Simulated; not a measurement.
The astatine ion At+ inside a hard spherical wall (all orbitals vanish at R), configuration held at [Hg] 6p4 and not refilled when levels cross. Method: scalar-relativistic Kohn-Sham, LDA (Slater exchange, Perdew-Wang correlation), spin-polarised, spherical densities, point nucleus; open shells are filled with parallel spins first (spin-orbit coupling, left out, can overturn this in heavy ions); computed with a radial shooting solver on a logarithmic mesh with Libxc functionals. Eigenvalues in eV for spin up, with the zero of energy where the potential of the charges vanishes at infinity; a dash marks a level that is unbound or too diffuse for the functional's potential to be trusted. A positive occupied level is held by the wall or, in an anion where self-interaction has pushed it up, behind a barrier. The pressure on the wall is -dE/dV.

R (bohr),E (hartree),kinetic (hartree),e(5p),e(5d),e(6s),e(6p),"e(7s, empty)","e(6d, empty)",pressure (GPa)
free,-22855.5844,26122.565,-125.94,-48.797,-28.614,-15.166,-5.630,-4.000,0
10,-22855.5844,26122.566,-125.94,-48.797,-28.613,-15.166,-5.552,-3.933,0.000351
7,-22855.5824,26122.589,-125.85,-48.708,-28.539,-15.091,-4.393,-3.237,0.174
6,-22855.5725,26122.678,-125.55,-48.422,-28.306,-14.839,-2.513,-2.200,1.35
5,-22855.5176,26123.075,-124.51,-47.420,-27.495,-13.865,2.516,0.485,10.7
4,-22855.2132,26124.826,-121.22,-44.306,-24.799,-10.221,17.094,8.134,94.1
3.5,-22854.6885,26127.448,-117.58,-40.913,-21.391,-5.389,33.800,16.943,307
3,-22853.3250,26133.663,-111.04,-34.852,-14.087,4.917,65.574,33.983,1120
2,-22836.1789,26201.275,-70.971,5.772,55.813,95.905,284.14,156.58,28000

Cost: 9 timed runs behind this took 0.34 to 0.39 s of wall time each (median 0.37 s), on one thread (processor not recorded).
